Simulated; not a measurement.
Reactions of CH5GaS2 (`[CH3][Ga]([SH])[SH]`).

Program: an electronic-structure code. Geometries: PBE0-D4/def2-TZVP. ΔE: electronic, gas phase. CBS: MP2 limit from def2 TZ/QZ plus the TZ coupled-cluster correction, frozen cores. This one scheme is used for every species. Triplets are unrestricted, without spin–orbit coupling. For Br, Ga, Ge outer-core shells are correlated without core-valence functions, which leaves a few kJ/mol of doubt a bond. Scalar relativity is left out up to krypton. Each species was taken in one conformer, which may not be the lowest.

Task: Order these by ΔE at CCSD(T)/CBS, lowest first. (An estimate is asked.)
A. `[CH3][Ga]([SH])[SH]` + `CC[SiH](F)Br` → `[SH][Ga]([SH])[Br]` + `CC[SiH](C)F`
B. `[CH3][Ga]([SH])[SH]` + H₂ → `[CH3][GaH][SH]` + H₂S
C. `[CH3][Ga]([SH])[SH]` + HBr → `[SH][Ga]([SH])[Br]` + CH₄
D. `[CH3][Ga]([SH])[SH]` + CH₃OH → `C[O][Ga]([SH])[SH]` + CH₄
E. `[CH3][Ga]([SH])[SH]` + `[SiH3][GeH2][Cl]` → `[CH3][Ga]([SiH3])[SH]` + `[SH][GeH2][Cl]`
F. `[CH3][Ga]([SH])[SH]` → `[CH2]` (triplet) + `[SH][GaH][SH]`
G. `[CH3][Ga]([SH])[SH]` + NH₃ → `[CH3][Ga]([NH2])[SH]` + H₂S
H. `[CH3][Ga]([SH])[SH]` + H–F → `[F][Ga]([SH])[SH]` + CH₄

Result: C (-134.4 kJ/mol), H (-83.1 kJ/mol), D (-59.4 kJ/mol), A (-28.5 kJ/mol), E (+46.3 kJ/mol), G (+54.5 kJ/mol), B (+80.1 kJ/mol), F (+478.7 kJ/mol).

Largest T1 diagnostic: 0.013, for `C[O][Ga]([SH])[SH]`.

Wall times of runs on species here: PBE0-D4/def2-TZVP vibrational analysis (16 runs), 0.15 s to 3.4 min each. They ran on 2 to 4 threads of various AMD EPYC, Arm Neoverse and Intel Xeon processors (where recorded), plus one NVIDIA H100 GPU for one of the runs. Some shared hosts and GPUs; development build.
